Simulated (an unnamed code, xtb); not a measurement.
System: WO (charge 0, triplet). The spin state was set by rule; other spins were not relaxed. SMILES: [O]=[W]

Atoms: W1, O2. Bonds: W1-O2.

Optimised bond lengths (Å) and angles (degrees) at several levels: GFN-FF with xtb; GFN1-xTB with xtb; GFN2-xTB with xtb; r2SCAN/def2-TZVP with the unnamed code; wB97X-V/def2-TZVP with the unnamed code.

| coordinate | GFN-FF | GFN1-xTB | GFN2-xTB | r2SCAN/def2-TZVP | wB97X-V/def2-TZVP |
|---|---|---|---|---|---|
| W1-O2 | 1.776 | 1.771 | 1.700 | 1.661 | 1.649 |
